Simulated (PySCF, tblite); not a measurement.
Isomers of C6H12O3. Method: GFN2-xTB as coded in tblite; computed harmonic values from a numerical Hessian at the method's own geometry, unscaled. The method is semi-empirical: single wavenumbers can be off by several per cent or more. One conformer each.

Electronic energies: PBE0/pcSseg-1 single points on the GFN2-xTB geometries (PySCF, gas phase).

```csv
SMILES,"electronic energy, lowest = 0 (kJ/mol)"
CC(C)OC(=O)[C@H](C)O,0.0
CCCOC(=O)[C@H](C)O,14.1
COC(=O)OCC(C)C,0.6
CCOC(=O)CCOC,66.1
```

Task: How do GFN2-xTB zero-point energies change the relative energies?

Result: 
```json
{"SMILES": "CC(C)OC(=O)[C@H](C)O", "ZPE (kJ/mol)": "458.5", "of it from modes above 1550 cm⁻¹": "230.0", "electronic (kJ/mol)": "0.0", "with ZPE, lowest = 0 (kJ/mol)": "0.0", "lowest mode (cm⁻¹)": "32", "rings": "0"}
{"SMILES": "COC(=O)OCC(C)C", "ZPE (kJ/mol)": "461.7", "of it from modes above 1550 cm⁻¹": "226.8", "electronic (kJ/mol)": "0.6", "with ZPE, lowest = 0 (kJ/mol)": "3.8", "lowest mode (cm⁻¹)": "43", "rings": "0"}
{"SMILES": "CCCOC(=O)[C@H](C)O", "ZPE (kJ/mol)": "460.3", "of it from modes above 1550 cm⁻¹": "229.1", "electronic (kJ/mol)": "14.1", "with ZPE, lowest = 0 (kJ/mol)": "15.8", "lowest mode (cm⁻¹)": "41", "rings": "0"}
{"SMILES": "CCOC(=O)CCOC", "ZPE (kJ/mol)": "460.1", "of it from modes above 1550 cm⁻¹": "224.8", "electronic (kJ/mol)": "66.1", "with ZPE, lowest = 0 (kJ/mol)": "67.6", "lowest mode (cm⁻¹)": "28", "rings": "0"}
```

The zero-point energies span 3.2 kJ/mol, from `CC(C)OC(=O)[C@H](C)O` to `COC(=O)OCC(C)C`. The order is unchanged.

Task: And how do the electronic energies of GFN2-xTB itself compare?

Result: `CC(C)OC(=O)[C@H](C)O` 47.3; `COC(=O)OCC(C)C` 0.0; `CCCOC(=O)[C@H](C)O` 59.3; `CCOC(=O)CCOC` 82.2 kJ/mol, lowest = 0. Against the energies above, taken from the same isomer `CC(C)OC(=O)[C@H](C)O`, the largest difference is 47.9 kJ/mol.

Task: What do entropy and thermal enthalpy add at 298.15 K and 1 bar (rigid rotor, harmonic oscillator, one conformer each)?

Result: 
```
              SMILES  point group  symmetry number  S (J/(mol K))  H − H(0) (kJ/mol)  ZPE + H − H(0) − TS (kJ/mol)
CC(C)OC(=O)[C@H](C)O           C1                1          438.0              32.15                         360.1
      COC(=O)OCC(C)C           C1                1          442.2              31.83                         361.7
  CCCOC(=O)[C@H](C)O           C1                1          438.7              31.77                         361.2
        CCOC(=O)CCOC           C1                1          442.5              31.37                         359.5
```

Wall times with 21 atoms in the input, where recorded: PBE0/pcSseg-1 NMR shielding in PySCF (4 runs), 47 to 56 s each. They ran on one thread of Arm Neoverse V1 (where recorded). The times give a sense of scale. Some hosts were shared with other jobs, which can slow a run.
